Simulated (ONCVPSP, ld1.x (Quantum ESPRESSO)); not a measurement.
Pseudopotentials across the periodic table

Generated with ld1.x 7.5 (TM, RRKJ, ultrasoft, PAW), atompaw 4.2 or ONCVPSP 4.0.1. The cutoff is in Ry: for ld1.x and atompaw files where the sum of valence levels is converged to 10 mRy in a Bessel basis, for ONCV files where the hardest occupied wave has 1 mHa per electron of residual kinetic energy. The error is the largest all-electron minus pseudo excitation energy over each file’s own four to seven test configurations (ionisations up to +4, promotions, holes and added fractions of an electron), all of which were solved. The labels leave out finer settings (local radius, basis sizes, second energies), which also bear on the numbers. Spin-polarised tests are not counted. The rows are a selection from randomly drawn settings: files with unsolved tests, undetermined cutoffs or missed reference levels are left out.

A true bound ghost makes a file unfit for plane-wave use even where its test errors are small: the radial tests pick states by their node count and pass the ghost by.

| element | potential | cutoff (Ry) | largest error (meV) | bound ghosts |
| --- | --- | --- | --- | --- |
| Sc | ONCV, revPBE, scalar-relativistic, rc 3.05/3.90/2.20 (spd), local smoothed, core correction no, reference 3d1 4s1.75 4p0.25, qcut 1.9/1.9/7.2, projectors 2/2/2 | 38 | +231 | none |
| Fe | TM, PW91, scalar-relativistic, rc 1.75/0.75/1.70 (spd), local smoothed, core correction yes, reference 3p6 3d6 4s2 4p0 | 140 | -147 | s |
| As | ONCV, Wu-Cohen, scalar-relativistic, rc 1.05/1.00/1.00 (spd), local smoothed, core correction yes, reference 3s2 3p6 3d10 4s2 4p1.5, qcut 13.2/16.6/16.9, projectors 2/2/2 | 221 | +1.7 | none |
| Br | ONCV, BLYP, non-relativistic, rc 1.55/1.25/0.75 (spd), local smoothed, core correction no, reference 3d10 4s2 4p5, qcut 4.2/6.6/24.4, projectors 2/2/2 | 422 | +83 | s, p |
| Ba | ONCV, PBE, scalar-relativistic, rc 2.55/3.10/2.40 (spd), local smoothed, core correction yes, reference 5s2 5p6 6s2, qcut 4.5/4.2/4.3, projectors 2/2/2 | 13 | +46 | none |
| Ta | ONCV, LDA (Perdew-Wang 92), scalar-relativistic, rc 1.40/2.05/2.05 (spd), local smoothed, core correction yes, reference 5s2 5p6 5d4 6s1, qcut 6.9/7.8/5.6, projectors 2/3/2 | 44 | +3.5 | s |
| Bi | ONCV, PBE, scalar-relativistic, rc 1.90/1.85/1.95 (spd), local smoothed, core correction yes, reference 5d10 6s1.75 6p3.25, qcut 3/3.7/7.6, projectors 2/1/2 | 62 | -17 | none |
| Md | ONCV, LDA (Perdew-Wang 92), scalar-relativistic, rc 1.80/2.00/1.15/1.25 (spdf), local smoothed, core correction no, reference 5d10 5f12 6s2 6p6 6d1 7s2, qcut 5.7/7.3/14.6/11.5, projectors 3/1/2/2 | 135 | -41 | s, p |

Question: Fill in the row for Ir: ONCV, LDA (Perdew-Wang 92), scalar-relativistic, rc 1.85/1.05/2.45 (spd), local smoothed, core correction yes, reference 5s2 5p6 5d7 6s1, qcut 8/9.2/5.2, projectors 2/3/2.

Answer: cutoff 77 Ry, largest error +18 meV, bound ghosts: s, p.

Cost: 9 timed runs behind this took 2.3 to 12 s of wall time each (median 6.5 s), on one thread (processor not recorded).
